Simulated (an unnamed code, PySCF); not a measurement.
CH₂I, charge +1, singlet, geometry from GFN2-xTB (a state made from the parent by changing its charge) (core potentials on I), with bond 2-1 at 1.8 times its length. Base run: CASSCF(2,2)/def2-SVP in PySCF.

Input for PySCF:
```python
from pyscf import gto, scf, mcscf
import numpy

mol = gto.Mole()
mol.atom = '''
    C    -1.700348    0.012040   -0.011793
    I     1.859570   -0.013168    0.012897
    H    -2.242784    0.959716   -0.040382
    H    -2.256494   -0.927857    0.009178
'''
mol.basis = 'def2-svp'
mol.ecp = {'I': 'def2-svp'}
mol.charge = 1
mol.spin = 0
mol.verbose = 3
mol.build()

mf = scf.RHF(mol)
mf.kernel()
mc = mcscf.CASSCF(mf, 2, 2)
mc.fix_spin_(ss=0.0)
mc.kernel()
occ = numpy.linalg.eigvalsh(mc.fcisolver.make_rdm1(mc.ci, mc.ncas, mc.nelecas))[::-1]
ss = mc.fcisolver.spin_square(mc.ci, mc.ncas, mc.nelecas)[0]
print('natural occupations', occ.round(4), ' <S^2>', round(ss, 4))
```

Programs used: unnamed code, PySCF; a row that names a program was run with it.

Variants of this job, named by their change:

```tsv
change	ΔE vs base (mEh)	natural occupations	<S^2> of the state	outcome
base	0.000	1.54 0.46	0.00	converged
correction = SC-NEVPT2	-201.3	1.54 0.46	0.00	converged
solver = newton	0.000	1.54 0.46	0.00	converged
orbitals = fixed (CASCI); correction = SC-NEVPT2	(withheld)	(withheld)	0.00	converged
code = unnamed	0.000	-	-	converged
code = unnamed; correction = SC-NEVPT2, all electrons	-201.3	-	-	converged
active space = 4 electrons, 4 orbitals	(withheld)	(withheld)	0.00	converged
conv_tol = 1e-5	0.000	1.54 0.46	0.00	converged
state_average = 2 states	(withheld)	-	-	converged
active space = 4 electrons, 6 orbitals	-26.543	1.97 1.00 1.00 0.01 0.01 0.00	0.00	converged
active space = 10 electrons, 9 orbitals	-	-	-	not converged
```

Problem. Fill in the missing entries.

Solution. 
- orbitals = fixed (CASCI); correction = SC-NEVPT2, ΔE vs base (mEh): -198.5
- orbitals = fixed (CASCI); correction = SC-NEVPT2, natural occupations: 1.78 0.22
- active space = 4 electrons, 4 orbitals, ΔE vs base (mEh): -7.212
- active space = 4 electrons, 4 orbitals, natural occupations: 1.99 1.00 1.00 0.01
- state_average = 2 states, ΔE vs base (mEh): 20.095

Active orbitals are taken around the Fermi level unless the row says otherwise; CASSCF can end in different local minima, and two programs can end on different orbitals. State-averaged rows give the lowest state.
